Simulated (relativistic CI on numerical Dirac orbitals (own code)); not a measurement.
## Level scheme of Es XCII

Calculated at this level of theory: Dirac-Coulomb-Breit CI, orbitals from a KLI potential per configuration, QED by a radiative potential, unscaled Slater integrals (own radial code, finite nucleus).

Configurations in the expansion (outside the closed core 1s2): 2s2 2p4, 2s 2p5, 2p6, 2s2 2p3 3s, 2s2 2p3 3p, 2s2 2p3 3d, 2p5 3s, 2p5 3p, 2p5 3d, 2s 2p4 3s, 2s 2p4 3p, 2s 2p4 3d, 2s2 2p3 4s, 2s2 2p3 4p, 2s2 2p3 4d, 2s2 2p3 4f. Levels of other configurations are missing.

```csv
No.,Configuration,Term,J,E (Ry),%,Landé g,Lifetime (s),jj configuration (%)
41,2s 2p4 3s,3S,1,1592.51,66,1.937,1.27e-15,2s 2p3/2^2 3s (100)
42,2s 2p4 3s,1P,1,1593.44,36,0.936,6.42e-16,2s 2p3/2^2 3s (100)
43,2s 2p4 3s,3P,2,1594.52,59,1.325,1.66e-15,2s 2p3/2^2 3s (100)
44,2s 2p4 3p,3D°,3,1595.11,41,1.270,4.96e-16,2s 2p3/2^2 3p1/2 (100)
45,2s 2p4 3p,5P°,2,1595.34,29,1.529,1.14e-15,2s 2p3/2^2 3p1/2 (100)
46,2s 2p4 3s,1S,0,1597.30,66,,1.33e-15,2s 2p3/2^2 3s (99)
47,2s 2p4 3p,3P°,1,1607.30,50,1.272,4.55e-16,2s 2p3/2^2 3p1/2 (100)
48,2s 2p4 3p,3P°,1,1607.50,33,1.269,4.10e-16,2s 2p3/2^2 3p1/2 (100)
49,2s 2p4 3p,3D°,2,1607.56,31,1.011,6.19e-16,2s 2p3/2^2 3p1/2 (100)
50,2s 2p4 3p,3P°,0,1607.59,77,,4.25e-15,2s 2p3/2^2 3p1/2 (100)
51,2s2 2p3 4s,3P°,2,1639.99,50,1.449,1.86e-15,2p3/2 4s (100)
52,2s2 2p3 4s,1P°,1,1640.36,33,1.095,1.28e-15,2p3/2 4s (100)
53,2s2 2p3 4p,3D,2,1645.93,26,1.116,2.37e-15,2p3/2 4p1/2 (100)
54,2s2 2p3 4p,3P,1,1645.98,33,1.425,2.42e-15,2p3/2 4p1/2 (100)
55,2s2 2p3 3p,5P,3,1673.66,55,1.352,2.37e-14,2p1/2 2p3/2^2 3p3/2 (100)
56,2s2 2p3 3p,3P,0,1673.78,100,,2.21e-14,2p1/2 2p3/2^2 3p3/2 (100)
57,2s2 2p3 3p,3P,2,1673.92,40,1.399,2.35e-14,2p1/2 2p3/2^2 3p3/2 (100)
58,2s2 2p3 3p,1P,1,1674.87,55,0.908,2.31e-14,2p1/2 2p3/2^2 3p3/2 (100)
59,2s2 2p3 3p,3F,4,1674.95,100,1.194,2.23e-14,2p1/2 2p3/2^2 3p3/2 (100)
60,2s2 2p3 3p,3D,3,1675.08,72,1.182,2.39e-14,2p1/2 2p3/2^2 3p3/2 (100)
61,2s2 2p3 3p,3P,1,1679.84,79,1.442,1.90e-14,2p1/2 2p3/2^2 3p3/2 (100)
62,2s2 2p3 3p,1D,2,1680.54,51,1.102,1.84e-14,2p1/2 2p3/2^2 3p3/2 (100)
63,2s2 2p3 3p,3D,2,1683.28,43,1.115,2.22e-14,2p1/2 2p3/2^2 3p3/2 (100)
64,2s2 2p3 3p,3P,1,1683.29,52,1.485,2.59e-14,2p1/2 2p3/2^2 3p3/2 (100)
65,2s2 2p3 3d,3F°,2,1687.26,41,1.021,1.48e-15,2p1/2 2p3/2^2 3d3/2 (100)
66,2s2 2p3 3d,5D°,1,1687.27,48,1.026,1.16e-15,2p1/2 2p3/2^2 3d3/2 (100)
67,2s2 2p3 3d,3G°,3,1687.47,43,1.033,8.33e-16,2p1/2 2p3/2^2 3d3/2 (100)
68,2s2 2p3 3d,5D°,0,1687.48,55,,6.58e-16,2p1/2 2p3/2^2 3d3/2 (100)
69,2s2 2p3 3d,3G°,4,1688.12,50,0.995,4.28e-14,2p1/2 2p3/2^2 3d3/2 (100)
70,2s2 2p3 3d,3F°,3,1689.64,39,1.093,1.75e-16,2p1/2 2p3/2^2 3d3/2 (99)
```

Energies count from the lowest computed level; ° marks odd parity; lifetimes are radiative, by E1, M1, E2, M2 decay to levels of this space only. Filled j subshells are mostly left out of the jj labels.

The mean weight of the leading LS term, summed over parents, in these 30 levels is 52 %, and that of the leading jj configuration (from the same eigenvectors) 100 %, so jj coupling describes them better and the LS labels are nominal.

At this charge energies of transitions that change n are usually good to better than 1 %, and those within a shell (Δn = 0) to a few per cent.

LS names give the leading component of a level, which can be under half, so a name can repeat, a term be missing and a line seem to break the LS rules.

The run behind this took 1.7 s (wall time) on one thread (processor not recorded).
